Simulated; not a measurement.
GaMe2(tBu) (C6H15Ga), relaxed as a singlet with RKS PBE-D4/def2-SVP, starting from the GFN2-xTB geometry. Force threshold 0.02 eV/Å.

Another isomer (singlet) lies 0.11 eV lower at PBE0-D4/def2-TZVP; other spin states weren't run for this one.

Start:

```xyz
22

C     1.626   -1.656    1.586
C    -1.717   -2.168    0.456
C     0.024    0.847   -0.454
C    -0.664    1.908    0.410
C    -0.722    0.722   -1.784
C     1.477    1.253   -0.697
Ga   -0.021   -1.005    0.540
H     2.454   -1.901    0.915
H     1.383   -2.554    2.160
H     1.988   -0.897    2.285
H    -2.627   -1.574    0.566
H    -1.704   -2.918    1.253
H    -1.787   -2.699   -0.497
H    -0.667    2.878   -0.093
H    -1.699    1.624    0.611
H    -0.146    2.019    1.365
H    -1.741    0.368   -1.615
H    -0.216    0.011   -2.440
H    -0.775    1.685   -2.296
H     1.973    0.526   -1.345
H     2.023    1.297    0.247
H     1.537    2.234   -1.173
```

Question: Estimate the energy that the relaxation releases and the steps that it takes.

Answer: 4.8 kcal/mol, in 8 steps; 18 s on 4 threads of Arm Neoverse V2 on a shared host. The force fell under the threshold at step 5, but the optimiser went on. No frequencies were taken in this run, so the end may be a saddle point.

Question: Does the start keep its bonding?

Answer: By distances, no bond broke or formed. The bond that changes most is C3–Ga7, from 2.10 to 2.02 Å (atoms count from 1).

Question: Predict the relaxed structure.

Answer: 
Cartesian coordinates in Å:
```
C 1.577 -1.597 1.560
C -1.689 -2.070 0.453
C 0.043 0.773 -0.451
C -0.660 1.783 0.475
C -0.722 0.672 -1.778
C 1.490 1.217 -0.702
Ga -0.013 -0.999 0.524
H 2.419 -1.808 0.867
H 1.386 -2.507 2.162
H 1.923 -0.789 2.238
H -2.587 -1.419 0.443
H -1.773 -2.788 1.293
H -1.707 -2.655 -0.492
H -0.685 2.796 0.006
H -1.714 1.502 0.685
H -0.139 1.897 1.451
H -1.773 0.342 -1.633
H -0.246 -0.041 -2.485
H -0.759 1.661 -2.294
H 2.033 0.516 -1.371
H 2.074 1.293 0.239
H 1.522 2.221 -1.189
```
Bond lengths: 3 × C–Ga 1.99 to 2.02 Å; 3 × C–C 1.53 to 1.54 Å; 15 × C–H 1.11 to 1.12 Å.
